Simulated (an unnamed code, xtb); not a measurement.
## C5H7NOS: 5 structures ranked

5 gas-phase structures of C5H7NOS, from a drawn sample of its isomers (lower ones may exist). Each was relaxed with GFN2-xTB; where two conformers were screened, the lower at r2SCAN-D4/def2-SVP is listed:

A. `COc1nscc1C`, a singlet
B. `CCc1sncc1O`, a singlet
C. `CSc1cocc1N`, a singlet
D. `OCCc1cnsc1`, a singlet
E. `CSc1ncc(C)o1`, a singlet

Q: Which do you expect lowest at r2SCAN-D4/def2-SVP, and how would the others follow?

A: Calculated order at r2SCAN-D4/def2-SVP: E (0.000), A (0.138), B (0.196), D (0.385), C (0.456) eV.

Energies above the lowest of each column, in eV; the last columns are at B3LYP/def2-SVP geometries (a dash: not run or not comparable):

```tsv
structure	GFN2-xTB	HF/STO-3G	r2SCAN-D4/def2-SVP	B3LYP/def2-SVP	CCSD(T)/def2-SVP + ΔMP2/def2-TZVPP
E	0.000	0.000	0.000	0.000	0.026
A	0.077	0.589	0.138	0.182	0.018
B	0.280	0.973	0.196	0.272	0.000
D	0.616	1.224	0.385	0.424	0.031
C	0.755	1.156	0.456	0.500	–
```

CCSD(T)/def2-SVP + ΔMP2/def2-TZVPP has A and B and D and E within 1 kcal/mol of each other at the bottom, and every level picks one of them. CCSD(T)/def2-SVP + ΔMP2/def2-TZVPP orders those it was run on as B (0.000), A (0.018), E (0.026), D (0.031) eV. Less than 1 kcal/mol parts B and A; A and E; E and D, so the order within those pairs means little. Some further structures that were screened fall inside this span and aren't listed. Flexible structures stand in one conformer each, not always the lowest. Frequencies (GFN2-xTB) were run for A, B, D, E alone. The ΔMP2 step shifts differences by up to 0.276 eV, which makes them less sure. ΔMP2 is the change of the MP2 energy from the smaller to the larger basis.

Over these structures GFN2-xTB departs from r2SCAN-D4/def2-SVP by 0.124 eV on average once a common shift is removed. The r2SCAN-D4/def2-SVP energy: about 2.2 s on a shared host (unnamed code).

Hardware for the timed runs behind this: 4 threads of Arm Neoverse V1. The machines were shared with other jobs. The unnamed code was a development build.
